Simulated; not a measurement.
A set of 12 reactions (ligand exchange), with CCSD(T)/CBS values in kJ/mol:

| reaction | ΔE |
| --- | --- |
| `[CH3][AlH2]` + `N=C(N)O` → `N=C(O)[NH][AlH2]` + CH₄ | -119.7 |
| `BC1(B)C[SiH2]1` + `CNCF` → `BN(C)CF` + `BC1C[SiH2]1` | -97.8 |
| `C[SiH2]CBr` + H–F → `C[SiH2]F` + `CBr` | -135.8 |
| `BCBO` + `CC(=N)S` → `CC(=N)SBO` + `BC` | -49.0 |
| `S[SiH2]BCl` + `[SiH3]S` → `[SiH3]S[SiH2]S` + `BCl` | -86.0 |
| `C[Si]([SiH3])(Cl)Cl` + `C[CH2][AlH][OH]` → `C[CH2][AlH][O][SiH3]` + `C[SiH](Cl)Cl` | -110.4 |
| `O=C=N[SiH2]F` + `N[SiH3]` → `F[SiH2]N[SiH3]` + `N=C=O` | 19.4 |
| `N[CH2][InH2]` + `CC(C)(C)N` → `CC(C)(C)[NH][InH2]` + CH₃NH₂ | -63.0 |
| `[SiH3][S][GaH][SiH3]` + `O[SiH2]S` → `[SiH3]O[SiH2]S` + `[SiH3][GaH][SH]` | -42.2 |
| `OCB[SiH3]` + `N=[C]1[CH2][GeH2]1` → `[SiH3]/N=[C]1/[CH2][GeH2]1` + `BCO` | -69.6 |
| `C[Si]([SiH3])(Cl)Cl` + `N=[CH][SnH3]` → `[SiH3]/N=[CH]\[SnH3]` + `C[SiH](Cl)Cl` | -34.2 |
| `F[CH]([SiH3])[AlH][SiH3]` + `NN` → `NN[SiH3]` + `F[CH2][AlH][SiH3]` | -45.9 |

Isolated molecules relaxed with PBE0-D4/def2-TZVP; ΔE leaves out vibrations. CBS: MP2 limit from def2 TZ/QZ plus the TZ coupled-cluster correction, frozen cores. This one scheme is used for every species. Double bonds are as drawn, so ΔE can hold a change between cis and trans. DFT in def2-TZVPP. B3LYP here is the variant with VWN-RPA as its local correlation; programs differ in this. Elements past krypton have def2 core potentials. For Br, Ga, Ge, In, Sn outer-core shells are correlated without core-valence functions, which leaves a few kJ/mol of doubt a bond. Scalar relativity is left out up to krypton. Each species was taken in one conformer, which may not be the lowest. Close contacts that the SMILES don't draw, and that count in the energies: O···B 1.68 Å in `BCO`.

Give the mean, mean absolute and largest difference (level minus CCSD(T)/CBS, kJ/mol) for: B3LYP-D4, ωB97X-V, ωB97M-V, B2PLYP, PBE, PBE0, B3LYP, HF/def2-TZVPP, CCSD(T)/def2-TZVPP, HF/def2-QZVPP, MP2/def2-QZVPP, SCS-MP2/def2-QZVPP, HF/CBS(def2), CCSD/CBS(def2). (Best estimate.)

Computed: 
```csv
level,mean,mean absolute,largest
B3LYP-D4,-0.6,2.9,-7.9
ωB97X-V,1.6,3.5,8.4
ωB97M-V,0.0,2.8,9.9
B2PLYP,-2.6,4.9,-14.4
PBE,7.7,8.8,25.2
PBE0,6.3,7.1,14.7
B3LYP,-0.3,7.2,-20.0
HF/def2-TZVPP,-4.3,15.4,-34.7
CCSD(T)/def2-TZVPP,-0.4,1.6,3.3
HF/def2-QZVPP,-5.2,16.1,-37.2
MP2/def2-QZVPP,-4.0,4.9,-17.3
SCS-MP2/def2-QZVPP,-4.5,5.4,-12.8
HF/CBS(def2),-5.3,16.2,-37.6
CCSD/CBS(def2),0.2,3.0,7.0
```

The largest T1 diagnostic in the set is 0.018, for `N=C=O` (customary mark 0.02).

CCSD(T)/CBS is a level of theory with its own doubt, and the functionals carry their triple-zeta basis error, so these figures describe this set and don't rank the functionals.

Wall-clock times of runs on species here (2 to 18 atoms): PBE0-D4/def2-TZVPP single point (46 runs), 0.15 to 6.5 s each on 2 to 4 threads, plus one NVIDIA H100 GPU for one of the runs; B97M-V/def2-TZVPP single point (38 runs), 0.45 to 16 s each on 2 to 4 threads, plus one NVIDIA H100 GPU for one of the runs; MP2/def2-QZVPP single point (36 runs), 4.9 to 42 s each on 2 to 4 threads, plus one NVIDIA H100 GPU for one of the runs; PBE0-D4/def2-TZVP vibrational analysis (37 runs), 1.2 s to 5.1 min each on 2 to 4 threads, plus one NVIDIA H100 GPU for one of the runs. They ran on various AMD EPYC, Arm Neoverse and Intel Xeon processors (where recorded). Some hosts and some GPUs were shared, so the times are rough. The program was a development build.
